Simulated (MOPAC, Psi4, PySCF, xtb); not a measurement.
Two rigid molecules brought together: C2H6 ··· CH3F (SMILES CC and CF). Monomers: optimised at B3LYP-D3(BJ) (def2-TZVP), held rigid. Orientation: a random orientation, not optimised. The monomers approach along the line of their centres of mass (distance R); nothing else relaxes.

Geometry at R = 4.79 Å (first 8 atoms: monomer A):
```
13

C      0.7614     0.0514     0.0045
C     -0.7614    -0.0514    -0.0045
H      1.0886     1.0887     0.1002
H      1.1915    -0.3460    -0.9170
H      1.1921    -0.5081     0.8372
H     -1.1921     0.5083    -0.8370
H     -1.1915     0.3457     0.9171
H     -1.0886    -1.0886    -0.1005
C      1.6906    -2.3078     3.2969
F      2.9884    -2.0829     3.7392
H      1.2482    -1.3545     3.0047
H      1.7230    -2.9843     2.4419
H      1.1153    -2.7554     4.1083
```

Levels: GFN1-xTB (xtb); RKS-B3LYP/6-31G* = PySCF with restricted B3LYP/6-31G*, spherical d, no counterpoise correction; AM1, restricted, heats of formation (MOPAC); SAPT0/jun-cc-pVDZ, frozen core (Psi4).

Interaction energies in kJ/mol; the last columns give the difference from SAPT0:

```json
[
 {"R / Å": "4.18", "GFN1-xTB": "5.44", "RKS-B3LYP/6-31G*": "9.47", "AM1": "2.94", "SAPT0/jun-cc-pVDZ": "7.81", "GFN1-xTB − SAPT0/jun-cc-pVDZ": "-2.37", "RKS-B3LYP/6-31G* − SAPT0/jun-cc-pVDZ": "1.66", "AM1 − SAPT0/jun-cc-pVDZ": "-4.87"},
 {"R / Å": "4.41", "GFN1-xTB": "0.78", "RKS-B3LYP/6-31G*": "3.98", "AM1": "-0.03", "SAPT0/jun-cc-pVDZ": "3.05", "GFN1-xTB − SAPT0/jun-cc-pVDZ": "-2.27", "RKS-B3LYP/6-31G* − SAPT0/jun-cc-pVDZ": "0.93", "AM1 − SAPT0/jun-cc-pVDZ": "-3.09"},
 {"R / Å": "4.57", "GFN1-xTB": "-0.73", "RKS-B3LYP/6-31G*": "1.98", "AM1": "-0.66", "SAPT0/jun-cc-pVDZ": "1.31", "GFN1-xTB − SAPT0/jun-cc-pVDZ": "-2.04", "RKS-B3LYP/6-31G* − SAPT0/jun-cc-pVDZ": "0.68", "AM1 − SAPT0/jun-cc-pVDZ": "-1.97"},
 {"R / Å": "4.79", "GFN1-xTB": "-1.57", "RKS-B3LYP/6-31G*": "0.60", "AM1": "-0.79", "SAPT0/jun-cc-pVDZ": "0.08", "GFN1-xTB − SAPT0/jun-cc-pVDZ": "-1.65", "RKS-B3LYP/6-31G* − SAPT0/jun-cc-pVDZ": "0.52", "AM1 − SAPT0/jun-cc-pVDZ": "-0.87"},
 {"R / Å": "5.02", "GFN1-xTB": "-1.67", "RKS-B3LYP/6-31G*": "0.04", "AM1": "-0.60", "SAPT0/jun-cc-pVDZ": "-0.41", "GFN1-xTB − SAPT0/jun-cc-pVDZ": "-1.25", "RKS-B3LYP/6-31G* − SAPT0/jun-cc-pVDZ": "0.46", "AM1 − SAPT0/jun-cc-pVDZ": "-0.18"},
 {"R / Å": "5.16", "GFN1-xTB": "-1.56", "RKS-B3LYP/6-31G*": "-0.07", "AM1": "-0.44", "SAPT0/jun-cc-pVDZ": "-0.51", "GFN1-xTB − SAPT0/jun-cc-pVDZ": "-1.05", "RKS-B3LYP/6-31G* − SAPT0/jun-cc-pVDZ": "0.44", "AM1 − SAPT0/jun-cc-pVDZ": "0.07"},
 {"R / Å": "5.51", "GFN1-xTB": "-1.16", "RKS-B3LYP/6-31G*": "-0.10", "AM1": "-0.14", "SAPT0/jun-cc-pVDZ": "-0.49", "GFN1-xTB − SAPT0/jun-cc-pVDZ": "-0.67", "RKS-B3LYP/6-31G* − SAPT0/jun-cc-pVDZ": "0.40", "AM1 − SAPT0/jun-cc-pVDZ": "0.35"},
 {"R / Å": "5.81", "GFN1-xTB": "-0.85", "RKS-B3LYP/6-31G*": "-0.03", "AM1": "-0.04", "SAPT0/jun-cc-pVDZ": "-0.38", "GFN1-xTB − SAPT0/jun-cc-pVDZ": "-0.47", "RKS-B3LYP/6-31G* − SAPT0/jun-cc-pVDZ": "0.35", "AM1 − SAPT0/jun-cc-pVDZ": "0.35"},
 {"R / Å": "6.25", "GFN1-xTB": "-0.52", "RKS-B3LYP/6-31G*": "0.03", "AM1": "-0.01", "SAPT0/jun-cc-pVDZ": "-0.23", "GFN1-xTB − SAPT0/jun-cc-pVDZ": "-0.29", "RKS-B3LYP/6-31G* − SAPT0/jun-cc-pVDZ": "0.27", "AM1 − SAPT0/jun-cc-pVDZ": "0.22"},
 {"R / Å": "7.01", "GFN1-xTB": "-0.23", "RKS-B3LYP/6-31G*": "0.05", "AM1": "-0.01", "SAPT0/jun-cc-pVDZ": "-0.09", "GFN1-xTB − SAPT0/jun-cc-pVDZ": "-0.14", "RKS-B3LYP/6-31G* − SAPT0/jun-cc-pVDZ": "0.14", "AM1 − SAPT0/jun-cc-pVDZ": "0.08"},
 {"R / Å": "7.95", "GFN1-xTB": "-0.09", "RKS-B3LYP/6-31G*": "0.03", "AM1": "-0.01", "SAPT0/jun-cc-pVDZ": "-0.03", "GFN1-xTB − SAPT0/jun-cc-pVDZ": "-0.06", "RKS-B3LYP/6-31G* − SAPT0/jun-cc-pVDZ": "0.06", "AM1 − SAPT0/jun-cc-pVDZ": "0.02"},
 {"R / Å": "9.26", "GFN1-xTB": "-0.03", "RKS-B3LYP/6-31G*": "0.02", "AM1": "0.00", "SAPT0/jun-cc-pVDZ": "0.00", "GFN1-xTB − SAPT0/jun-cc-pVDZ": "-0.03", "RKS-B3LYP/6-31G* − SAPT0/jun-cc-pVDZ": "0.02", "AM1 − SAPT0/jun-cc-pVDZ": "0.00"}
]
```

GFN1-xTB is furthest from SAPT0/jun-cc-pVDZ at 4.18 (-2.37 kJ/mol, below); its mean absolute difference over the points is 1.02 kJ/mol.

RKS-B3LYP/6-31G* is furthest from SAPT0/jun-cc-pVDZ at 4.18 (1.66 kJ/mol, above); its mean absolute difference over the points is 0.49 kJ/mol.

AM1 is furthest from SAPT0/jun-cc-pVDZ at 4.18 (-4.87 kJ/mol, below); its mean absolute difference over the points is 1.01 kJ/mol.
